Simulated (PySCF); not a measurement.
Intended: C$_{5}$H$_{13}$AlO (SMILES CC(C)[O][Al]([CH3])[CH3]), singlet, geometry from GFN2-xTB (such geometries of metal compounds can be far from the true shape), PySCF with HF/STO-3G.

Input for PySCF:
```python
from pyscf import gto, scf

mol = gto.Mole()
mol.atom = '''
Al   -0.09792000    0.50141924    1.18315613
C    -0.80551154   -0.68509344    2.63031368
H    -1.70087429   -1.22275385    2.30551218
H    -1,06728339   -0.13809615    3.53712470
H    -0.07732687   -1.45061954    2.91301206
C     0.16092902    2.47864507    1.34635718
H     1.20598460    2.76089778    1.18984149
H    -0.13549367    2.86543267    2.32241152
H    -0.41657519    3.02219174    0.59309319
O     0.32197567   -0.20914425   -0.24662367
C     0.57727883   -0.78671879   -1.48968187
C     0.40900217    0.25571812   -2.59394843
C    -0.35434283   -1.97690219   -1.71322839
H     1.61882108   -1.14356193   -1.49146852
H    -0.61791606    0.61489941   -2.60174635
H     0.64587025   -0.17546140   -3.56314641
H     1.06893275    1.09920765   -2.40620809
H    -0.22974159   -2.69695160   -0.90810866
H    -1.38727974   -1.63525927   -1.71514579
H    -0.13409727   -2.45911436   -2.66208438
'''
mol.basis = 'sto-3g'
mol.verbose = 5
mol.build()

mf = scf.RHF(mol)
mf.kernel()
```

Output, abridged:

```
[-57.95825706 -20.21772213 -11.17837345 -11.17503576 -11.10348003
 -11.09807894 -11.04809379  -4.87872348  -3.10822525  -3.10701916
  -3.10652184  -1.30800237  -1.05963717  -1.0037217   -0.96607517
  -0.94485043  -0.82358503  -0.68476175  -0.67550629  -0.65020144
  -0.6182105   -0.59396012  -0.57867727  -0.57426108  -0.57132756
  -0.54451891  -0.53674874  -0.53045528  -0.45429444  -0.39536409
  -0.37792018  -0.09048289   0.13847829   0.23022041   0.26867733
   0.45500348   0.5500174    0.55535055   0.55700436   0.56973047
   0.59488735   0.61276435   0.64452604   0.65451367   0.65991643
   0.6796331    0.69504521   0.69946405   0.7036624    0.71865012
   0.72709253   0.82128002]
E1 = -1420.298646549467  E2 = 559.0238839405454  Ecoul = 616.6615337566639  Exc = -57.63764981611848
cycle= 48 E= -506.476844718793  delta_E= -0.098  |g|= 0.609  |ddm|= 0.324
  HOMO = -0.0819927120395716  LUMO = 0.118548612815936  gap/eV = 5.45701
  mo_energy =
[-57.94315843 -20.20754769 -11.16736914 -11.15409905 -11.09666308
 -11.0916953  -11.03856679  -4.86441501  -3.09383273  -3.09263637
  -3.09217145  -1.29863711  -1.05231507  -0.98624789  -0.95944669
  -0.93613805  -0.81607996  -0.67673704  -0.65791096  -0.64258984
  -0.61082694  -0.58054615  -0.57206778  -0.56576519  -0.5629043
  -0.53620056  -0.52824657  -0.52135145  -0.44407979  -0.38624889
  -0.3683711   -0.08199271   0.11854861   0.24206404   0.28089762
   0.46551751   0.55947352   0.56702254   0.57218446   0.5817059
   0.60402667   0.62238158   0.65173735   0.6630923    0.66643996
   0.68825394   0.70147711   0.70610121   0.7116885    0.72571379
   0.73405941   0.83073941]
E1 = -1420.2727528860328  E2 = 558.9861066165472  Ecoul = 616.6196217811163  Exc = -57.633515164569076
cycle= 49 E= -506.488728379357  delta_E= -0.0119  |g|= 0.588  |ddm|= 0.0573
  HOMO = -0.130831181853681  LUMO = 0.174059059537667  gap/eV = 8.29649
  mo_energy =
[-58.0244174  -20.26939546 -11.29903227 -11.21124524 -11.13539545
 -11.12761518 -11.09265856  -4.94281407  -3.17220432  -3.17121276
  -3.17056301  -1.3535059   -1.09907731  -1.08973405  -0.99681769
  -0.98610826  -0.85915604  -0.76731113  -0.72426062  -0.69020028
  -0.66785375  -0.64840531  -0.61457448  -0.61172339  -0.60877319
  -0.58731419  -0.57342826  -0.56474134  -0.5007029   -0.4399299
  -0.42404516  -0.13083118   0.17405906   0.20767613   0.23606993
   0.40307351   0.46122106   0.47983237   0.51200192   0.5223009
   0.55547003   0.57184664   0.61080789   0.61367307   0.62991398
   0.63890163   0.66471171   0.66504065   0.66963468   0.68612862
   0.69457133   0.77673893]
E1 = -1420.5513041027448  E2 = 559.3325023432878  Ecoul = 616.9882429710734  Exc = -57.655740627785576
cycle= 50 E= -506.420883869328  delta_E= 0.0678  |g|= 0.704  |ddm|= 0.242
SCF not converged.
SCF energy = -506.420883869328
```

Q: Find the mistake and give the fix.

A: A coordinate of atom 4 has a decimal comma. The run doesn't converge: `SCF not converged.`. Mend: use a decimal point.
```diff
-H    -1,06728339   -0.13809615    3.53712470
+    H    -1.06728339   -0.13809615    3.53712470
```
The mended run converges to -507.53798 Eh.
